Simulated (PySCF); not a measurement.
Level of theory: PBE0-D3(BJ)/def2-TZVP (PySCF 2.14.0).

```python
import json, numpy as np
from pyscf import gto, dft
from fastk import lowrank_exchange
atoms = """
C     -1.035721    -1.661909     0.040717
Si    -0.137322    -0.220428     0.007026
C      1.723060    -0.188961    -0.056578
C     -0.927719     1.465080     0.026879
H     -2.119282    -1.668296     0.074093
H     -0.564792    -2.638258     0.025674
H      2.076525     0.316787    -0.959172
H      2.120289    -1.205102    -0.052293
H      2.136323     0.348178     0.801334
H     -0.589121     2.047500     0.887956
H     -2.013854     1.374477     0.076339
H     -0.668385     2.030930    -0.871977
"""
def scf(charge, spin, dm0=None):
    mol = gto.M(atom=atoms, basis='def2-tzvp', ecp={}, charge=charge, spin=spin, verbose=4, max_memory=1680)
    mf = dft.KS(mol, xc='pbe0').density_fit(auxbasis="def2-universal-jkfit")
    mf.disp = 'd3bj'
    mf.grids.level = 3
    mf.conv_tol = 1e-8
    mf.max_cycle = 60
    mf.kernel(dm0)
    if not mf.converged:
        mf = mf.newton().run(mf.mo_coeff, mf.mo_occ).undo_soscf()
    return mf
mf = scf(0, 0)
lowrank_exchange(mf)  # same exchange matrices as the stock routine, built faster for response steps
e, occ = np.ravel(mf.mo_energy), np.ravel(mf.mo_occ)
ev = 27.211386245988
occupied, empty = np.sort(e[occ > 0]) * ev, np.sort(e[occ == 0]) * ev
print("highest occupied levels (eV):", np.round(occupied[-6:], 3))
print("lowest empty levels (eV):", np.round(empty[:6], 3))
res = dict(converged=bool(mf.converged), energy=mf.e_tot, dispersion=float(mf.get_dispersion()) if mf.do_disp() else 0.0, nlc=bool(mf.do_nlc()), nao=mf.mol.nao, cycles=mf.cycles,
           occupied=occupied[-8:].tolist(), empty=empty[:8].tolist(), dipole=mf.dip_moment().tolist(), s2=float(mf.spin_square()[0]),
           mulliken=mf.mulliken_pop(verbose=3)[1].tolist(), meta_lowdin=mf.mulliken_meta(verbose=3)[1].tolist())
mf.grids = dft.gen_grid.Grids(mf.mol).set(level=1).build()  # coarser grid for the response steps
res["stable_to_uks"] = bool(mf.stability(internal=False, external=True, return_status=True)[3])
json.dump(res, open("result.json", "w"))
```

Output (fastk is a local helper that only speeds up exchange builds; the second block of atomic charges is the meta-Löwdin one):

```
nuclear repulsion = 158.454835917693
number of shells = 78
number of NR pGTOs = 265
number of NR cGTOs = 178
basis = def2-tzvp
ecp = {}

******** <class 'pyscf.df.df_jk.DFRKS'> ********
method = DFRKS
initial guess = minao
damping factor = 0
level_shift factor = 0
DIIS = <class 'pyscf.scf.diis.CDIIS'>
diis_start_cycle = 1
diis_space = 8
diis_damp = 0
SCF conv_tol = 1e-08
SCF conv_tol_grad = None
SCF max_cycles = 60
direct_scf = False
XC library pyscf.dft.libxc version 7.1.2
    S. Lehtola, C. Steigemann, M. J. T. Oliveira, and M. A. L. Marques,  SoftwareX 7, 1–5 (2018)
XC functionals = pbe0
    C. Adamo and V. Barone,  J. Chem. Phys. 110, 6158 (1999)
    M. Ernzerhof and G. E. Scuseria,  J. Chem. Phys. 110, 5029 (1999)
radial grids:
    Treutler-Ahlrichs [JCP 102, 346 (1995); DOI:10.1063/1.469408] (M4) radial grids

becke partition: Becke, JCP 88, 2547 (1988); DOI:10.1063/1.454033
grids dens level: 3
symmetrized grids: False
small_rho_cutoff = 0
Initial guess from minao.
tot grids = 140000
******** <class 'pyscf.df.df.DF'> ********
auxbasis = def2-universal-jkfit
Calc dispersion correction with DFTD3.
Parameters: xc=pbe0, version=d3bj, atm=False
init E= -408.437824511057
  HOMO = -0.270562672382226  LUMO = -0.068530466899368  gap/eV = 5.49758
cycle= 1 E= -408.289141315749  delta_E= 0.149  |g|= 0.587  |ddm|= 2.46
  HOMO = -0.1376259311151  LUMO = 0.0331516104939845  gap/eV = 4.64709
cycle= 2 E= -408.1751544664  delta_E= 0.114  |g|= 0.824  |ddm|=  1.1
  HOMO = -0.221734120362768  LUMO = -0.00242286049832785  gap/eV = 5.96776
cycle= 3 E= -408.375598877  delta_E= -0.2  |g|= 0.163  |ddm|= 0.77
  HOMO = -0.215554754427991  LUMO = -0.00532661699979187  gap/eV = 5.72060
cycle= 4 E= -408.383607071427  delta_E= -0.00801  |g|= 0.0252  |ddm|= 0.136
  HOMO = -0.216983050968611  LUMO = -0.00406227378488921  gap/eV = 5.79387
cycle= 5 E= -408.383756170637  delta_E= -0.000149  |g|= 0.00496  |ddm|= 0.0177
  HOMO = -0.216704046568175  LUMO = -0.00339935328597818  gap/eV = 5.80432
cycle= 6 E= -408.383764195882  delta_E= -8.03e-06  |g|= 0.00168  |ddm|= 0.00601
  HOMO = -0.217024341391834  LUMO = -0.00361198658985984  gap/eV = 5.80725
cycle= 7 E= -408.383764992272  delta_E= -7.96e-07  |g|= 0.000264  |ddm|= 0.00153
  HOMO = -0.217002851844619  LUMO = -0.00359818989731764  gap/eV = 5.80704
cycle= 8 E= -408.383765006608  delta_E= -1.43e-08  |g|= 7.08e-05  |ddm|= 0.000243
  HOMO = -0.217006696708484  LUMO = -0.00360151361187633  gap/eV = 5.80705
cycle= 9 E= -408.383765008008  delta_E= -1.4e-09  |g|= 2.11e-05  |ddm|= 5.95e-05
  HOMO = -0.217009907329089  LUMO = -0.003602233263031  gap/eV = 5.80712
Extra cycle  E= -408.383765007765  delta_E= 2.43e-10  |g|= 3.55e-05  |ddm|= 4.44e-05
converged SCF energy = -408.383765007765
highest occupied levels (eV): [-11.676 -11.401 -10.85   -9.221  -9.     -5.905]
lowest empty levels (eV): [-0.098  0.607  1.773  2.161  2.416  2.646]
Calc dispersion correction with DFTD3.
Parameters: xc=pbe0, version=d3bj, atm=False
Dipole moment(X, Y, Z, Debye):  1.09717,  1.76059, -0.04759
 ** Mulliken atomic charges  **
charge of    0C =     -0.53511
charge of    1Si =      0.38497
charge of    2C =     -0.50641
charge of    3C =     -0.50633
charge of    4H =      0.13546
charge of    5H =      0.13547
charge of    6H =      0.14564
charge of    7H =      0.15507
charge of    8H =      0.14529
charge of    9H =      0.14526
charge of   10H =      0.15509
charge of   11H =      0.14560
 ** Mulliken atomic charges  **
charge of    0C =     -0.67354
charge of    1Si =      0.78105
charge of    2C =     -0.60914
charge of    3C =     -0.60914
charge of    4H =      0.13711
charge of    5H =      0.13711
charge of    6H =      0.13740
charge of    7H =      0.14374
charge of    8H =      0.13714
charge of    9H =      0.13715
charge of   10H =      0.14373
charge of   11H =      0.13739
tot grids = 41728
rhf_real2complex: lowest eigs of H = [0.15621966 0.1914711  0.23604666]
<class 'pyscf.df.df_jk.DFRKS'> wavefunction is stable in the real -> complex stability analysis
rhf_external: lowest eigs of H = [0.06127349 0.14887866 0.21808306]
<class 'pyscf.df.df_jk.DFRKS'> wavefunction is stable in the RHF/RKS -> UHF/UKS stability analysis
```

Cost: very roughly 40 core-seconds.
